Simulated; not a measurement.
Isolated molecules relaxed with PBE0-D4/def2-TZVP; ΔE leaves out vibrations. CCSD(T)/CBS is the MP2 limit (def2-TZVPP, def2-QZVPP) plus CCSD(T) − MP2 in def2-TZVPP, frozen cores. This one scheme is used for every species. For Ge outer-core shells are correlated without core-valence functions, which leaves a few kJ/mol of doubt a bond. Scalar relativity is left out up to krypton. One conformer a species, not always the lowest.

`F[SiH2][AlH][GeH3]` + `CCF` → `[F][AlH][GeH3]` + `CC[SiH2]F`  (formal exchange of groups at the Al–Si bond)

```tsv
species	CCSD(T)/CBS(def2) energy (Eh)
`F[SiH2][AlH][GeH3]`	-2710.64357
`CCF`	-178.90141
`[F][AlH][GeH3]`	-2420.38977
`CC[SiH2]F`	-469.26003
```

**Question.** Work out ΔE.

**Answer.** ΔE = (-2420.38977) + (-469.26003) − (-2710.64357) − (-178.90141) = -0.10482 Eh = -65.8 kcal/mol.

Largest T1 diagnostic among the species: 0.013.

From PBE to PBE0 (25 % exact exchange), in def2-TZVPP and without D4, ΔE moves by −1.7 kcal/mol. In def2-TZVPP, CCSD(T) changes the Hartree–Fock value by −1.3 kcal/mol (the triples alone add +0.1 kcal/mol) and MP2 changes it by −6.1 kcal/mol.

Wall-clock times of runs on species here: PBE0-D4/def2-TZVP vibrational analysis (3 runs), 30 s to 1.7 min each. They ran on 2 threads of AMD EPYC 7R13 (where recorded), plus one NVIDIA H100 GPU for one of the runs. Some shared hosts and GPUs; development build.
